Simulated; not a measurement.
V IV, configuration [Ar] 3d2 (the NIST ground configuration). Method: non-relativistic Kohn-Sham, SCAN, spin-polarised, spherical densities, point nucleus; open shells are filled with parallel spins first; meta-GGA in the generalised Kohn-Sham scheme; computed with a radial shooting solver on a logarithmic mesh with Libxc functionals.

Unscreened Slater integrals over Kohn-Sham orbitals (cm^-1). They are taken over the spin-up orbitals.

integral    value
F0(3d,3d)  172880
F2(3d,3d)   81827
F4(3d,3d)   51287
F0(3d,3p)  184550
F2(3d,3p)   88819
G1(3d,3p)  110360
G3(3d,3p)   67215
F0(3d,3s)  188830
G2(3d,3s)   84304
F0(3d,2p)  237870
F2(3d,2p)   43343
G1(3d,2p)   30858
G3(3d,2p)   17470
F0(3p,3p)  199230
F2(3p,3p)  100580
F0(3p,3s)  204140
G1(3p,3s)  136140
F0(3p,2p)  269890
F2(3p,2p)   52704
G0(3p,2p)   20618
G2(3p,2p)   21414
F0(3s,3s)  209520
F0(3s,2p)  278090
G1(3s,2p)   22531
F0(2p,2p)  729510
F2(2p,2p)  342970

Derived for the open shells (J is the average intra-shell exchange parameter used in DFT+U). 3d: Racah B = F2/49 - 5 F4/441 = 1088 cm^-1, C = 35 F4/441 = 4070 cm^-1, C/B = 3.74, F4/F2 = 0.627, J = (F2 + F4)/14 = 9508 cm^-1.

Cost: the run behind this took 0.2 s (wall time) on one thread (processor not recorded).
